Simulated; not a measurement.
## Two structures, one formula

The two ends of one reaction step of CH₅ClOSi, singlet (PBE0-D4/def2-TZVP).

A:

```
9
angstrom
Si -0.2115 0.5726 0.4570
O 1.4525 -0.6675 0.3029
C -0.9987 0.3921 -1.0395
H 1.2121 -0.9806 -0.5876
H 0.6023 1.7372 0.8476
Cl -0.8618 -0.4196 2.1483
H 1.4287 -1.4249 0.9038
H -0.8606 1.1433 -1.8093
H -1.7630 -0.3526 -1.2233
```

B:

```json
{"atom": "Si1", "x (Å)": "0.2337", "y (Å)": "0.2214", "z (Å)": "0.5288"}
{"atom": "O2", "x (Å)": "1.2467", "y (Å)": "-1.0596", "z (Å)": "0.6412"}
{"atom": "C3", "x (Å)": "-0.6242", "y (Å)": "0.1093", "z (Å)": "-1.1001"}
{"atom": "H4", "x (Å)": "0.1050", "y (Å)": "0.1456", "z (Å)": "-1.9133"}
{"atom": "H5", "x (Å)": "0.9627", "y (Å)": "1.4986", "z (Å)": "0.7209"}
{"atom": "Cl6", "x (Å)": "-1.1508", "y (Å)": "0.1592", "z (Å)": "2.0598"}
{"atom": "H7", "x (Å)": "1.7304", "y (Å)": "-1.1842", "z (Å)": "1.4590"}
{"atom": "H8", "x (Å)": "-1.3245", "y (Å)": "0.9380", "z (Å)": "-1.2231"}
{"atom": "H9", "x (Å)": "-1.1792", "y (Å)": "-0.8283", "z (Å)": "-1.1733"}
```

Computed with an electronic-structure code (basis: def2-TZVPP); correlated methods freeze the cores. B3LYP uses VWN-RPA correlation.

Problem. Which structure is lower at CCSD(T), and by how much? (To be estimated.)

Solution. Computed: B, by 76.04 kcal/mol (electronic energy, against the other). By their contacts, A is CH₅ClOSi ([CH2][SiH]([OH2])[Cl]) and B is CH₅ClOSi ([CH3][SiH]([OH])[Cl]).

All methods give the same order:

```csv
method,E(B) − E(A) (kcal/mol)
SPW92,-69.31
PBE-D4,-69.89
BLYP-D4,-70.63
r2SCAN-D4,-75.18
B97M-V,-75.57
PBE0-D4,-74.41
B3LYP-D4,-74.43
r2SCAN0-D4,-77.52
BHLYP-D4,-79.30
CAM-B3LYP-D4,-76.79
wB97X-V,-77.36
wB97M-V,-74.56
B2PLYP,-75.81
PBE-QIDH,-77.60
RPA on PBE,-75.29
HF,-85.10
MP2,-76.34
CCSD,-77.91
CCSD(T),-76.04
```

The T1 diagnostic stays at or below 0.012.

Labels in which every atom is bracketed show which atoms are joined, not bond orders.

For scale, one of the runs: CCSD(T)/def2-TZVPP, 216 basis functions, launched by `dft run in.yaml --threads 4 --pin off --events-out ev --progress --plain --max-ram 9574MiB`. Hardware: 4 CPU threads of an Arm Neoverse V2, shared host. Wall time 59 s; peak host memory 3.1 GiB.
